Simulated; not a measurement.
Reaction: BH2Br (SMILES BBr) → BHBr (SMILES Br[BH], doublet) + H (doublet) (the B-H bond breaks)
Each species at its own B3LYP-D3(BJ)/def2-TZVP minimum.

Property: bond dissociation energy (electronic), in kcal/mol. Open shells are spin-unrestricted; no spin-orbit coupling. Cores are frozen in correlated methods (noble-gas shells, and filled d and f shells in the p block). No relativity. CBS(X,Y): correlation extrapolated as X^-3, Hartree-Fock from the larger set (Q,5: extrapolated as (X+1)exp(-9√X)). A bracket is a step between two methods taken in the basis named. Double hybrids freeze cores in their MP2 part. For partners of very few electrons the exact lower level stands in for a higher one. Spin-orbit terms are left out; they matter most where a free Br atom forms, and here Br stays bound, so they largely cancel.

CCSD(T)/CBS(cc-pVQZ,cc-pV5Z) + [CCSDT(Q) - CCSD(T)]/cc-pVQZ + [CCSDTQ - CCSDT(Q)]/cc-pVDZ gives 109.4 kcal/mol.

Task: What does PBE/def2-TZVPD give here, and how do the other levels compare?

Result: PBE gives 104.3 kcal/mol, 5.1 kcal/mol below it. Differences of the others: r2SCAN/def2-TZVPD -5.3; B3LYP/def2-TZVPD -1.2; PBE0/def2-TZVPD -4.3; wB97M-V/def2-TZVPD 1.3; B2PLYP/def2-TZVPD -1.7; CCSD(T)/CBS(cc-pVQZ,cc-pV5Z) 0.1 kcal/mol. Nearer than PBE: B3LYP/def2-TZVPD, PBE0/def2-TZVPD, wB97M-V/def2-TZVPD, B2PLYP/def2-TZVPD, CCSD(T)/CBS(cc-pVQZ,cc-pV5Z).
